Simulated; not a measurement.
Ideal-gas functions of CH₄BBrO, SMILES `COBBr` at 298.15 K and 1 bar, from a frequency run at PBE0-D4/def2-TZVP.

Molar mass 122.76 g/mol, point group Cs (symmetry number 1), electronic degeneracy 1, moments of inertia 11.732, 297.853, 306.404 u Å². Harmonic wavenumbers (cm⁻¹, unscaled): 128, 158, 227, 325, 739, 842, 1009, 1103, 1186, 1192, 1389, 1488, 1492, 1506, 2635, 3050, 3135, 3143.

Use S(trans) = R[1.5 ln M + 2.5 ln T − 1.1517]; rotational temperatures θ = 24.2544 K / I; S(rot) = R[ln(√π/σ · √(T³/θAθBθC)) + 1.5]; for each mode x = 1.438777 ν̃/T, S = R[x/(eˣ − 1) − ln(1 − e⁻ˣ)] and H = RT x/(eˣ − 1); 1 cm⁻¹ = 0.0119627 kJ/mol; R = 8.31446 J/(mol·K).

Task: By hand: the entropy, in J/(mol·K).

Result: Translation 168.8. Rotation: θ = 2.0674, 0.0814, 0.0792 K, giving 106.2. Vibration, mode by mode: 12.45, 10.77, 7.96, 5.38, 1.10, 0.74, 0.38, 0.26, 0.18, 0.18, 0.08, 0.05, 0.05, 0.05, 0.00, 0.00, 0.00, 0.00, in all 39.6. Electronic 0.0. Sum 314.6 J/(mol·K).

Task: By hand: H − E and G − E in kJ/mol, counted from the electronic energy.

Result: Zero-point energy ½ × 24747 × 0.0119627 = 148.0; thermal vibration 6.6; translation, rotation and pV give 4 RT = 9.9. H − E = 164.5 kJ/mol, and G − E = 164.5 − 298.15 × 314.6/1000 = 70.7 kJ/mol.

Vibration gives 13 % of the entropy, 12.5 J/(mol·K) of it from the mode under 150 cm⁻¹: soft modes count most, and the harmonic formula is weakest for them. The sum counts one conformer and one mirror image; others add a mixing term.

Wall-clock times of runs on this molecule (8 atoms): PBE0-D4/def2-TZVP relaxation, 11 s; PBE0-D4/def2-TZVP vibrational analysis, 51 s. They ran on 2 threads (processor not recorded). The program was a development build.
